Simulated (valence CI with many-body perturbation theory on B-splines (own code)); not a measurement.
Results of a calculation; reference values are marked as such.
# Db XCII: what the settings do

Level of theory: configuration interaction combined with many-body perturbation theory (CI+MBPT): four valence electrons over a frozen Dirac-Fock core [Ne], a basis of 6 s, 6 p, 5 d, 3 f, 1 g functions for each j, with the one-electron correlation potential Σ1, the two-electron term Σ2, the three-electron term Σ3, Breit, model QED; selected CI, second order for the rest, scaled by the run's own slope (own B-spline code, finite nucleus).

The last digits are not significant, and no measured levels were compared; by estimate large intervals hold to a few tenths of a per cent, small ones and those within an open d or f shell to about a per cent.

The reference run has the lowest level (3s^2 3p1/2^2) J=0 and an ionisation energy of 16167.4 eV. Its largest variational space holds 10000 state functions.

Levels are named by their leading jj configuration (3d3/2^4 stands for four electrons in 3d with j = 3/2), which in mixed levels can hold well under half, so a name can repeat and another be missing.

Changed runs:
A. scale of Σ1 1 → 0; shift of the energy in Σ1 (hartree) 0 → 100.278
B. selection threshold (hartree) 2e-08 → 1e-05; highest l in the core sums 6 → 5
C. correlating orbitals by l 3 3 3 2 1 → 4 4 0 0 0
D. scale of Σ1 1 → 0 (bad on purpose)

Excitation energies of the reference run in eV, and shifts in cm⁻¹:

```csv
Level,Reference,A,B,C,D
(3s^2 3p1/2 3p3/2) J=1,2072.5,-4640,-6.9,-481,-4640
(3s^2 3p1/2 3p3/2) J=2,2085.0,-4632,-10,+288,-4632
(3s 3p1/2^2 3p3/2) J=2,2379.2,-1170,-25,-246,-1170
(3s 3p1/2^2 3p3/2) J=1,2411.5,-1261,-57,+1116,-1261
(3s^2 3p1/2 3d3/2) J=2,2416.1,-1470,-126,+2021,-1470
(3s^2 3p1/2 3d3/2) J=1,2502.0,-1394,-98,+3696,-1394
(3s 3p1/2^2 3d3/2) J=1,2731.0,+2004,-140,+2674,+2004
(3s 3p1/2^2 3d3/2) J=2,2743.7,+2000,-144,+3100,+2000
(3s^2 3p1/2 3d5/2) J=2,2854.3,-4541,-99,+2087,-4541
(3s^2 3p1/2 3d5/2) J=3,2858.7,-4561,-100,+2911,-4561
(3s 3p1/2^2 3d5/2) J=3,3162.2,-1061,-111,+2869,-1061
(3s 3p1/2^2 3d5/2) J=2,3185.9,-1058,-118,+3950,-1058
Ionisation energy (eV),16167.4,-1.6,+0.004,-0.31,-1.6
```

Time and hardware: 5 timed runs behind this took 7.8 to 13 s of wall time each (median 12 s), on one thread of Arm Neoverse V1. The hosts were shared with other jobs, which can slow a run.
